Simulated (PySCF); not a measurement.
Geometry:
| atom | x (Å) | y (Å) | z (Å) |
| --- | --- | --- | --- |
| N1 | -2.773 | 1.797 | 0.461 |
| C2 | -2.552 | 0.693 | 0.263 |
| C3 | -2.276 | -0.694 | -0.006 |
| C4 | -1.200 | -0.846 | -1.099 |
| C5 | 0.113 | -0.284 | -0.630 |
| C6 | 0.430 | 1.050 | -0.850 |
| C7 | 1.619 | 1.575 | -0.377 |
| C8 | 2.505 | 0.772 | 0.321 |
| C9 | 2.199 | -0.560 | 0.541 |
| C10 | 1.008 | -1.083 | 0.070 |
| H11 | -1.937 | -1.163 | 0.922 |
| H12 | -3.207 | -1.174 | -0.322 |
| H13 | -1.530 | -0.327 | -2.001 |
| H14 | -1.093 | -1.908 | -1.329 |
| H15 | -0.261 | 1.681 | -1.390 |
| H16 | 1.854 | 2.614 | -0.554 |
| H17 | 3.432 | 1.183 | 0.692 |
| H18 | 2.888 | -1.192 | 1.081 |
| H19 | 0.773 | -2.125 | 0.244 |

PySCF 2.14.0 with density-fitted response routines calculation with GIAO PBE0/pcSseg-1 shieldings and GFN2-xTB structure; a single conformation, no solvent model, one averaged value for each set of equivalent atoms, no relativistic terms.

Predict the 2D correlation tables (HSQC, COSY, HMBC).

Answers



HSQC (one-bond C–H):
```csv
δH,δC
7.72 (H16/H18),134.6 (C7/C9)
7.66 (H15/H19),134.8 (C6/C10)
7.65 (H17),133.2 (C8)
2.81 (H13/H14),37.0 (C4)
2.38 (H11/H12),22.9 (C3)
```

COSY cross peaks (H two or three bonds apart, from the bond graph; peaks can be absent where the dihedral angle is near 90°):
```csv
δH,δH
7.72 (H16/H18),7.66 (H15/H19)
7.72 (H16/H18),7.65 (H17)
2.81 (H13/H14),2.38 (H11/H12)
```

HMBC (two and three bonds, from the bond graph):
```csv
δH,δC
7.72 (H16/H18),"143.9 (C5), 134.8 (C6/C10), 134.6 (C7/C9), 133.2 (C8)"
7.66 (H15/H19),"143.9 (C5), 134.8 (C6/C10), 134.6 (C7/C9), 133.2 (C8), 37.0 (C4)"
7.65 (H17),"134.8 (C6/C10), 134.6 (C7/C9)"
2.81 (H13/H14),"143.9 (C5), 134.8 (C6/C10), 123.5 (C2), 22.9 (C3)"
2.38 (H11/H12),"143.9 (C5), 123.5 (C2), 37.0 (C4)"
```

Scale: ¹H (31.72 ppm) and ¹³C (186.93 ppm) vs TMS (reference shieldings calculated alike).

Short H···H contacts in this conformer between protons four or more bonds apart (candidates for NOE cross peaks, intensity ∝ r⁻⁶): H14···H19 2.45 Å.

Shifts are as computed. Against solution values, carbons near 30 ppm lie about +3 ppm off and those near 130 ppm about +5 ppm. Of 1211 compounds with measured shifts, 218 miss one by over three times the rms of a fit or turn the order of signals round; such compounds aren't used in these exercises.

The PBE0/pcSseg-1 NMR shielding run behind this (19 atoms in its input) took 38 s of wall time on one thread (processor not recorded).
